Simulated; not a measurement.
`C#[C][Zr]([F])([F])[Cl]` + `CCCCSC` → `C[S][Zr]([F])([F])[Cl]` + `C#CCCCC`  (formal exchange of groups at a Zr–C bond)

Isolated molecules relaxed with PBE0-D4/def2-TZVP; ΔE leaves out vibrations. CCSD(T)/CBS adds triple-zeta CCSD(T) − MP2 to the extrapolated MP2 energy (def2 sets, frozen cores). DFT in def2-TZVPP. B3LYP here is the variant with VWN-RPA as its local correlation; programs differ in this. Elements past krypton have def2 core potentials. For Zr outer-core shells are correlated without core-valence functions, which leaves a few kJ/mol of doubt a bond. Each species was taken in one conformer, which may not be the lowest. Close contacts that the SMILES don't draw, and that count in the energies: H···Zr 2.61 Å in `C[S][Zr]([F])([F])[Cl]`.

(1) Is it downhill or uphill in electronic energy at CCSD(T)/CBS, and by how much? (Estimate.)

(2) What do these levels give: PBE-D4, BLYP-D4, r2SCAN-D4, B3LYP-D4, revPBE, r2SCAN, RPA@PBE/def2-TZVPP, HF/def2-TZVPP, SCS-MP2/def2-TZVPP, HF/def2-QZVPP, SCS-MP2/def2-QZVPP, MP2/CBS(def2)? (Estimate.)

Largest T1 diagnostic among the species: 0.017.

Answers

(1) Computed: Downhill: ΔE = -84.8 kJ/mol.

(2) Computed: PBE-D4 -88.8, BLYP-D4 -81.3, r2SCAN-D4 -90.8, B3LYP-D4 -85.1, revPBE -84.6, r2SCAN -91.1, RPA@PBE/def2-TZVPP -76.0, HF/def2-TZVPP -78.7, SCS-MP2/def2-TZVPP -81.1, HF/def2-QZVPP -78.8, SCS-MP2/def2-QZVPP -82.7, MP2/CBS(def2) -89.3 kJ/mol.

In def2-TZVPP, CCSD(T) changes the Hartree–Fock value by −3.6 kJ/mol (the triples alone add −0.7 kJ/mol) and MP2 changes it by −8.2 kJ/mol. Leaving LDA and LC-ωPBE aside and taking each functional with its dispersion term where it has one, the values, not all of them listed here, spread over 11.0 kJ/mol, from r2SCAN0-D4 to BLYP-D4. LDA lies −12.7 kJ/mol from PBE without D4.

Wall-clock times of runs on species here (7 to 18 atoms): BLYP-D4/def2-TZVPP single point (4 runs), 1.9 to 2.7 s each on 2 to 4 threads, plus one NVIDIA H100 GPU for 3 of the runs; PBE0-D4/def2-TZVP vibrational analysis (3 runs), 73 s to 1.8 min each on 2 to 4 threads, plus one NVIDIA H100 GPU for 2 of the runs. They ran on AMD EPYC 7R13 or Intel Xeon at 2.8 GHz. The hosts and some GPUs were shared, so the times are rough. The program was a development build.
